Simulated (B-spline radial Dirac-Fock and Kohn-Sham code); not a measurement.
# Core and valence levels of Hs³⁸⁺

System: the Hs³⁸⁺ ion, configuration [Xe] 4f14 5d2 (predicted ground configuration); nuclear rms radius 5.9666 fm (A = 269).

The run's input, task.json:

```json
{"items": [{
  "Z": 108,
  "q": 38,
  "cfg": [[1, 0, 2], [2, 0, 2], [2, 1, 6], [3, 0, 2], [3, 1, 6], [3, 2, 10], [4, 0, 2], [4, 1, 6], [4, 2, 10], [4, 3, 14], [5, 0, 2], [5, 1, 6], [5, 2, 2]],
  "A": 269,
  "rrms": 5.9666,
  "do": ["binding"]
}]}
```

Launch: `python xray_run.py task.json out`

Level of theory: ΔSCF Dirac-Fock with Breit, self-energy and vacuum polarisation, finite nucleus, configuration average; an atomic code on a B-spline grid. Correlation and solid-state effects are left out. Energies are counted from the vacuum level.

All terms are in eV, carry their sign (relaxation lowers the binding energy) and add up to the binding energy; ⟨r⟩ is the mean radius of the orbital in the initial state.

```tsv
subshell	−ε (Koopmans)	relaxation	Gaunt	retardation	self-energy	vacuum polarisation	binding energy	⟨r⟩ (bohr)
K (1s)	175770.9	-104.66	-951.55	92.54	-684.15	223.42	174346.6	0.011
L1 (2s)	36337.9	-54.56	-128.87	10.92	-127.01	41.48	36079.9	0.043
L2 (2p1/2)	35296.2	-62.02	-212.27	16.30	-24.21	8.98	35023.0	0.034
L3 (2p3/2)	26456.7	-51.45	-119.83	31.41	-11.53	-1.10	26304.2	0.047
M1 (3s)	10661.9	-25.16	-28.34	2.68	-29.62	10.00	10591.4	0.114
M2 (3p1/2)	10175.6	-27.20	-45.05	2.73	-6.47	2.42	10102.1	0.106
M3 (3p3/2)	8033.9	-21.91	-25.03	6.87	-3.35	-0.36	7990.1	0.128
M4 (3d3/2)	7291.8	-25.97	-19.67	2.11	1.54	-0.40	7249.4	0.109
M5 (3d5/2)	6911.0	-24.39	-14.17	2.28	0.65	-0.37	6875.0	0.116
N1 (4s)	3900.3	-7.08	-7.90	0.80	-8.47	2.88	3880.5	0.243
N2 (4p1/2)	3666.8	-7.45	-12.26	0.75	-1.71	0.69	3646.8	0.239
N3 (4p3/2)	3049.4	-5.33	-6.39	1.91	-0.87	-0.13	3038.6	0.278
N4 (4d3/2)	2687.2	-5.94	-4.39	0.44	0.49	-0.14	2677.6	0.270
N5 (4d5/2)	2581.9	-5.39	-2.95	0.51	0.25	-0.12	2574.2	0.280
N6 (4f5/2)	2112.2	-6.61	-1.19	0.01	0.51	-0.11	2104.9	0.259
N7 (4f7/2)	2081.6	-6.29	-0.51	0.03	0.39	-0.10	2075.2	0.263
O1 (5s)	1810.9	-1.01	-2.66	0.28	-2.76	0.94	1805.7	0.465
O2 (5p1/2)	1698.2	-1.07	-3.91	0.24	-0.54	0.22	1693.1	0.469
O3 (5p3/2)	1496.4	-0.72	-2.10	0.66	-0.27	-0.05	1493.9	0.529
O4,5 (5d)	1318.5	-0.64	-1.10	0.19	0.12	-0.04	1317.0	0.557
```

For the deepest level, K (1s), the Breit terms make up -0.493 % of the binding energy, QED -0.264 % and orbital relaxation -0.060 %.

Going to the tabulated ground configuration of the next ion removes an electron from O4,5 (5d), computed at 1317.0 eV. NIST lists 1338 ± 4 eV as the ionisation energy of this species (theoretical), +21.00 eV from the computed value. Where a p, d or f shell is open in either ion the computed value averages over both j values and all terms, while the table refers to the lowest levels; that difference holds spin-orbit splitting (largest in heavy or highly charged ions), term energies where several electrons share open shells, and correlation, and it can reach 10 % or more.
